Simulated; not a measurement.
Worked example: the step energy

An elementary step of CH$_{7}$AlN$_{2}$O, singlet (CH₇AlN₂O ([CH3][NH][Al]([NH2])[OH]) → AlNH₂O ([NH][Al][OH]) + CH₅N ([CH3][NH2]) (still joined by a long Al–N bond); Al–N, N–H broken or loosened, N–H formed or tightened). “Start” and “end” are the PBE0-D4/def2-TZVP structures reached by relaxing down either side of its saddle point, with the molecules still in contact.

Program: an electronic-structure code. Basis: def2-TZVPP and def2-QZVPP. Cores are frozen in the correlated methods.

Energies in eV:

| quantity | end | start |
| --- | --- | --- |
| Hartree–Fock, triple zeta (X = 3) | -12728.50543 | -12731.22294 |
| Hartree–Fock, quadruple zeta (X = 4) | -12729.03141 | -12731.74989 |
| MP2 correlation, X = 3 | -25.61554 | -25.12337 |
| MP2 correlation, X = 4 | -27.47790 | -26.97865 |
| CCSD(T) correlation, X = 3 | -27.39057 | -26.92521 |

Question: Work out the step energy at the basis limit: extrapolate Hartree–Fock as E(X) = E∞ + A exp(−7.88 √X) and the MP2 correlation as E(X) = E∞ + B X^−2.97 (the exponents that Neese and Valeev fitted for def2-TZVPP and QZVPP), then add CCSD(T) − MP2 in triple zeta.

Answer: Each step is linear, so take the differences first (end − start): Hartree–Fock 2.71751 (X = 3) and 2.71848 (X = 4); MP2 correlation -0.49217 and -0.49925; CCSD(T) correlation -0.46536.
Two points give E∞ = E(4) + w [E(4) − E(3)], with w = 1/(exp(7.88 (2 − √3)) − 1) = 0.1377 for Hartree–Fock and w = 1/((4/3)^2.97 − 1) = 0.7407 for the correlation.
Hartree–Fock: 2.71848 + 0.1377 × 0.00097 = 2.7186 eV.
MP2 correlation: -0.49925 + 0.7407 × (-0.00708) = -0.5045 eV.
CCSD(T) − MP2: -0.46536 − (-0.49217) = 0.0268 eV.
Sum: 2.7186 + (-0.5045) + 0.0268 = 2.2409 eV, or 51.68 kcal/mol. Plain CCSD(T) in triple zeta gives 2.2521 eV, so the larger basis shifts the result by -0.0112 eV.

No T1 diagnostic of these runs exceeds 0.017.

Labels in which every atom is bracketed show which atoms are joined, not bond orders.

For scale, one of the runs: CCSD(T)/def2-TZVPP, 264 basis functions, launched by `dft run in.yaml --threads 8 --pin off --events-out ev --progress --plain --max-ram 19148MiB`. Time: 24 s of wall clock on 8 CPU threads of an Intel Xeon 6975P-C; the host was shared. Peak host memory: 7.1 GiB.
